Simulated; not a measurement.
Reactions of BFH8Si3, SMILES `B[SiH](F)[SiH2][SiH3]`.

Program: an electronic-structure code. Geometries: PBE0-D4/def2-TZVP. ΔE: electronic, gas phase. CCSD(T)/CBS is the MP2 limit (def2-TZVPP, def2-QZVPP) plus CCSD(T) − MP2 in def2-TZVPP, frozen cores. This one scheme is used for every species. Functionals use def2-TZVPP. Elements past krypton have def2 core potentials. For In, Se outer-core shells are correlated without core-valence functions, which leaves a few kJ/mol of doubt a bond. Scalar relativity is left out up to krypton. Each species was taken in one conformer, which may not be the lowest. Close contacts that the SMILES don't draw, and that count in the energies: Se···B 2.25 Å in `B[SiH](F)[SeH]`; S···B 2.09 Å in `B[SiH](F)[S][InH2]`.

```
                                                                             reaction  CCSD/CBS(def2) (kJ/mol)  r2SCAN-D4 (kJ/mol)  ωB97M-V (kJ/mol)
                       `B[SiH](F)[SiH2][SiH3]` + HCl → `F[SiH](Cl)[SiH2][SiH3]` + BH₃                     -119                -114              -121
                         `B[SiH](F)[SiH2][SiH3]` + H₂O → `O[SiH2][SiH3]` + `B[SiH2]F`                      -71                 -62               -73
          `B[SiH](F)[SiH2][SiH3]` + `OB[SiH3]` → `[SiH3]B[SiH2][SiH3]` + `B[SiH](O)F`                       38                  46                44
                   `B[SiH](F)[SiH2][SiH3]` + H₂Se → `B[SiH](F)[SeH]` + `[SiH3][SiH3]`                      -72                 -89               -85
`B[SiH](F)[SiH2][SiH3]` + `[NH2][AlH][OH]` → `[NH2][AlH][O][SiH2][SiH3]` + `B[SiH2]F`                     -102                 -88               -99
       `B[SiH](F)[SiH2][SiH3]` + `[SH][InH2]` → `B[SiH](F)[S][InH2]` + `[SiH3][SiH3]`                      -99                -111              -107
                   `B[SiH](F)[SiH2][SiH3]` + `FBS` → `FB(S)[SiH2][SiH3]` + `B[SiH2]F`                       21                  25                21
                     `B[SiH](F)[SiH2][SiH3]` + CH₃OH → `B[SiH](F)OC` + `[SiH3][SiH3]`                     -108                 -95              -108
                                 `B[SiH](F)[SiH2][SiH3]` → `B[SiH2][SiH3]` + `F[SiH]`                      195                 220               187
                           `B[SiH](F)[SiH2][SiH3]` + H₂ → `B[SiH2][SiH2][SiH3]` + H–F                       93                 101                98
```

Problem. Give the CCSD(T)/CBS values in the same order. (Best estimate.)

Solution. The calculation gave: -118, -66, 40, -79, -97, -111, 21, -104, 198, 93 kJ/mol.

Largest T1 diagnostic: 0.015, for `[SiH3]B[SiH2][SiH3]`.

Wall times of runs on species here (2 to 13 atoms): PBE0-D4/def2-TZVPP single point (26 runs), 0.05 to 4.8 s each on 2 to 4 threads; B97M-V/def2-TZVPP single point (22 runs), 0.15 to 13 s each on 2 to 4 threads; CCSD(T)/def2-QZVPP single point (11 runs), 0.15 s to 3.1 min each on 2 threads, plus one NVIDIA H100 GPU for 2 of the runs; CCSD(T)/def2-TZVPP single point (26 runs), 0.1 s to 4.4 min each on 2 to 4 threads, plus one NVIDIA H100 GPU for one of the runs; PBE0-D4/def2-TZVP relaxation (26 runs), 0.15 s to 1.7 min each on 2 to 4 threads; PBE0-D4/def2-TZVP vibrational analysis (22 runs), 0.15 s to 3.6 min each on 2 to 4 threads. They ran on various AMD EPYC, Arm Neoverse and Intel Xeon processors (where recorded). Some hosts and some GPUs were shared with other jobs. The program was a development build.
